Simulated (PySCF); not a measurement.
C2H5FO2Si, SMILES FC1([SiH3])OCO1. Atoms are numbered in the order given.

```xyz
11

F     -1.6575     0.0148     0.0000
C     -0.2896     0.0696     0.0000
Si     0.4292    -1.7198     0.0000
O      0.1789     0.9166    -1.0233
C      0.6653     1.7779     0.0000
O      0.1789     0.9166     1.0233
H      1.9122    -1.6018     0.0000
H     -0.0401    -2.4220    -1.2237
H     -0.0401    -2.4220     1.2237
H      1.7668     1.8612     0.0000
H      0.1929     2.7777     0.0000
```
Charge 0, spin multiplicity 1.

The structure is a stationary point at B3LYP-D3(BJ)/def2-SVP. The structure was generated by enumeration, and PubChem lists no compound with its InChIKey, so it may never have been made.

The numbers are results of PySCF with B3LYP-D3(BJ)/def2-SVP, not measurements.

Frequencies are harmonic and unscaled.

Computed harmonic wavenumbers and intensities:
| mode | ν (cm⁻¹) | IR (km/mol) | Raman (Å⁴/amu) | depolarisation | moving atoms (share of kinetic energy) |
|---|---|---|---|---|---|
| 1 | 132 | 2.4 | 0.4 | 0.74 | C 38 %, H 33 %, Si 14 % |
| 2 | 148 | 0.1 | 0.1 | 0.75 | H 85 % |
| 3 | 215 | 0.0 | 0.2 | 0.75 | O 57 %, H 28 % |
| 4 | 236 | 2.0 | 0.3 | 0.42 | F 45 %, O 22 %, H 16 %, C 11 % |
| 5 | 409 | 20.8 | 7.3 | 0.22 | Si 54 %, O 24 %, F 12 %, H 9 % |
| 6 | 449 | 1.2 | 1.9 | 0.75 | O 45 %, F 31 %, H 13 %, C 11 % |
| 7 | 588 | 6.4 | 8.6 | 0.44 | F 31 %, H 28 %, O 22 %, C 12 % |
| 8 | 635 | 53.2 | 10.0 | 0.75 | H 70 %, O 16 %, Si 11 % |
| 9 | 653 | 45.4 | 10.1 | 0.71 | H 56 %, F 26 %, Si 11 % |
| 10 | 909 | 300.8 | 8.0 | 0.75 | H 88 % |
| 11 | 944 | 22.5 | 19.7 | 0.75 | H 95 % |
| 12 | 947 | 33.4 | 17.6 | 0.75 | H 93 % |
| 13 | 966 | 41.5 | 3.4 | 0.36 | O 82 %, C 14 % |
| 14 | 984 | 1.5 | 1.5 | 0.75 | C 52 %, O 43 % |
| 15 | 1044 | 91.4 | 2.7 | 0.75 | C 50 %, O 30 %, H 19 % |
| 16 | 1077 | 284.4 | 1.1 | 0.40 | C 55 %, O 23 %, F 12 %, H 10 % |
| 17 | 1098 | 0.0 | 10.4 | 0.75 | H 93 % |
| 18 | 1125 | 80.7 | 4.6 | 0.14 | C 54 %, O 24 %, H 16 % |
| 19 | 1160 | 71.7 | 3.5 | 0.64 | H 48 %, C 40 % |
| 20 | 1214 | 113.3 | 4.2 | 0.71 | C 81 %, O 11 % |
| 21 | 1388 | 13.6 | 8.3 | 0.75 | H 70 %, C 24 % |
| 22 | 1543 | 3.5 | 15.7 | 0.52 | H 89 %, C 11 % |
| 23 | 2243 | 37.3 | 209.4 | 0.02 | H 99 % |
| 24 | 2254 | 102.9 | 78.1 | 0.59 | H 96 % |
| 25 | 2258 | 93.5 | 85.3 | 0.75 | H 96 % |
| 26 | 3016 | 92.6 | 188.4 | 0.11 | H 95 % |
| 27 | 3080 | 41.7 | 116.4 | 0.75 | H 89 %, C 11 % |
